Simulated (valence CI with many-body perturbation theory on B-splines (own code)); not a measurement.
# Db XL: E2, M1, M2 decay

Method: valence CI with perturbative core correlation (CI+MBPT): six valence electrons over a frozen Dirac-Fock core [Kr] 4d10 4f14, radial functions for each j: 9 s, 9 p, 8 d, 6 f, 3 g, 1 h, with the one-electron correlation potential Σ1 (screened to all orders), the two-electron term Σ2, the three-electron term Σ3, Breit, model QED; selected single and double excitations, second order for the rest, scaled by the run's own slope (own B-spline code, finite nucleus).

No measured spectrum was set against this ion. As an estimate, large intervals hold to a few tenths of a per cent, small ones and those within an open d or f shell to about a per cent. Among the levels kept, up to 340 cm⁻¹ of a level comes from second order outside the variational space, and about a tenth of that is noise between levels of different J, which matters for small intervals. The list stops below the first excitations out of the core. The start configuration was taken from a lighter ion of the sequence.

Lines 1 to 11 of 11 in falling wavelength, among levels below 2385100 cm⁻¹, chosen from the decays that carry over 1 % of a level's rate. Wavelengths and rates use the calculated energies. Electric multipoles are in the length gauge with retardation, E1 and E2 with the static RPA response of the core. M1 uses the relativistic operator with retardation. Weak lines are less certain than strong ones. Lines between different terms over intervals too small for the method are left out, as are lines whose strength nearly cancels.

Levels are named by their leading jj configuration (3d3/2^4 stands for four electrons in 3d with j = 3/2), which in mixed levels can hold well under half, so a name can repeat and another be missing.

| λ vac (nm) | Upper | Lower | Type | A (s⁻¹) | Branch % |
| --- | --- | --- | --- | --- | --- |
| 598.6 | (5s^2 5p1/2^2 5p3/2 5d3/2) J=0 | (5s^2 5p1/2^2 5p3/2 5d3/2) J=2 | E2 | 1.18e-02 | 3.4 |
| 177.6 | (5s^2 5p1/2^2 5p3/2^2) J=0 | (5s^2 5p1/2^2 5p3/2^2) J=2 | E2 | 5.12e+00 | 100.0 |
| 45.44 | (5s^2 5p1/2^2 5p3/2 5d5/2) J=4 | (5s^2 5p1/2^2 5p3/2 5d3/2) J=3 | M1 | 1.23e+05 | 90.6 |
| 8.450 | (5s^2 5p1/2^2 5p3/2 5d3/2) J=0 | (5s^2 5p1/2^2 5p3/2^2) J=2 | M2 | 3.31e-01 | 96.6 |
| 7.707 | (5s^2 5p1/2 5p3/2^3) J=1 | (5s^2 5p1/2^2 5p3/2^2) J=0 | M1 | 1.22e+07 | 22.6 |
| 7.554 | (5s^2 5p1/2 5p3/2^3) J=2 | (5s^2 5p1/2^2 5p3/2^2) J=0 | E2 | 2.77e+06 | 7.7 |
| 7.387 | (5s^2 5p1/2 5p3/2^3) J=1 | (5s^2 5p1/2^2 5p3/2^2) J=2 | M1 | 3.39e+07 | 62.6 |
| 7.387 | (5s^2 5p1/2 5p3/2^3) J=1 | (5s^2 5p1/2^2 5p3/2^2) J=2 | E2 | 7.73e+06 | 14.3 |
| 7.246 | (5s^2 5p1/2 5p3/2^3) J=2 | (5s^2 5p1/2^2 5p3/2^2) J=2 | M1 | 2.06e+07 | 57.5 |
| 7.246 | (5s^2 5p1/2 5p3/2^3) J=2 | (5s^2 5p1/2^2 5p3/2^2) J=2 | E2 | 1.14e+07 | 31.8 |
| 7.082 | (5s^2 5p1/2^2 5p3/2 5d5/2) J=4 | (5s^2 5p1/2^2 5p3/2^2) J=2 | M2 | 1.21e+04 | 8.9 |

Time and hardware: the calculation behind this needed 7.1 min on one thread of Intel Xeon at 2.3 GHz. The host was shared with other jobs, which can slow a run.
